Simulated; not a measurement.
The numbers below are computed, except where a source is named.
The lawrencium ion Lr56+, 47 electrons, occupied as [Kr] 4d10 4f1 (the NIST ground configuration). Code: a radial shooting solver on a logarithmic mesh with Libxc functionals. Model: non-relativistic Kohn-Sham, LB94 model potential, spin-polarised, spherical densities, point nucleus; open shells are filled with parallel spins first (spin-orbit coupling, left out, can overturn this in heavy ions); relativity is left out, which matters for an element this heavy.

Radial electron density D(r) = 4 pi r^2 rho(r):

r (bohr)  D(r) (e/bohr)    spin D(r)
0.00144           15.34  -0.00000381
0.001624          18.77  -0.00000465
0.001816          22.58  -0.00000557
0.002048          27.36  -0.00000673
0.002309          32.97  -0.00000806
0.002603          39.46  -0.00000958
0.002935          46.86   -0.0000113
0.003309          55.17   -0.0000131
0.003731          64.34   -0.0000150
0.004207          74.22   -0.0000170
0.004743          84.59   -0.0000187
0.005348          95.13   -0.0000202
0.006029          105.4   -0.0000211
0.006798          114.9   -0.0000211
0.007665          123.0   -0.0000198
0.008642          129.3   -0.0000169
0.009744          133.2   -0.0000119
0.01099           134.6  -0.00000445
0.01239           133.7   0.00000603
0.01397           131.1    0.0000204
0.01575           128.0    0.0000405
0.01775           126.0    0.0000718
0.02002           126.6     0.000128
0.02239           130.9     0.000230
0.02525           140.1     0.000462
0.02846           153.4     0.000974
0.03209           168.9      0.00210
0.03618           183.4      0.00451
0.0408            193.4      0.00955
0.046             196.4       0.0197
0.05186           192.1       0.0397
0.05848           183.1       0.0773
0.06593           174.1        0.145
0.07434           170.1        0.263
0.08382           173.1        0.458
0.0945            180.1        0.760
0.1066            183.6         1.20
0.1201            176.1         1.80
0.1355            154.8         2.53
0.1527            125.6         3.34
0.1722            99.95         4.09
0.1942            87.76         4.62
0.2189            89.67         4.77
0.2468            96.45         4.46
0.2761            96.40         3.79
0.3113            83.51         2.82
0.3509            60.39         1.83
0.3957            35.77         1.02
0.4461            17.06        0.475
0.503             6.430        0.183
0.5672            1.871       0.0562
0.6395           0.4096       0.0135
0.721           0.06538      0.00245
0.8129         0.007351     0.000324
0.9166        0.0005593    0.0000299

D(r) has 4 maxima, at r = 0.0111, 0.0453, 0.106, 0.261 bohr, and minima at 0.0185, 0.0749, 0.202 bohr, inside which lie 1.89, 11.70, 29.63 electrons.

The calculation behind this took 0.21 s of wall time on one thread (processor not recorded).
